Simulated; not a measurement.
All-electron atom: the bohrium ion Bh11+ in [Hg] 5f(5/2: 6, 7/2: 7) 6p(1/2: 2, 3/2: 1) (not the ground configuration). Method: Dirac Kohn-Sham, relativistic LDA (MacDonald-Vosko exchange, VWN5 correlation), spin-unpolarised, spherical densities, finite nucleus; Fermi nuclear charge, rms radius 5.97 fm (estimated from 0.836 A^(1/3) + 0.57 fm); computed with a radial shooting solver on a logarithmic mesh with Libxc functionals.

Spin-orbit splittings of the eigenvalues, e(l+1/2) - e(l-1/2), with zeta = 2 splitting/(2l+1) and mean radii in bohr:

| shell | occ. | splitting (eV) | zeta (eV) | <r> j=l-1/2 | <r> j=l+1/2 |
|---|---|---|---|---|---|
| 2p | 6 | 8232 | 5488 | 0.03479 | 0.04722 |
| 3p | 6 | 1973 | 1315 | 0.1080 | 0.1301 |
| 3d | 10 | 359.1 | 143.7 | 0.1111 | 0.1173 |
| 4p | 6 | 552.5 | 368.3 | 0.2456 | 0.2867 |
| 4d | 10 | 94.16 | 37.66 | 0.2785 | 0.2898 |
| 4f | 14 | 27.29 | 7.796 | 0.2696 | 0.2749 |
| 5p | 6 | 153.6 | 102.4 | 0.5083 | 0.5911 |
| 5d | 10 | 22.62 | 9.049 | 0.6308 | 0.6565 |
| 5f | 13 | 4.484 | 1.281 | 0.7785 | 0.7944 |
| 6p | 3 | 34.57 | 23.04 | 1.075 | 1.240 |

The run behind this took 0.23 s of wall time on one thread (processor not recorded).
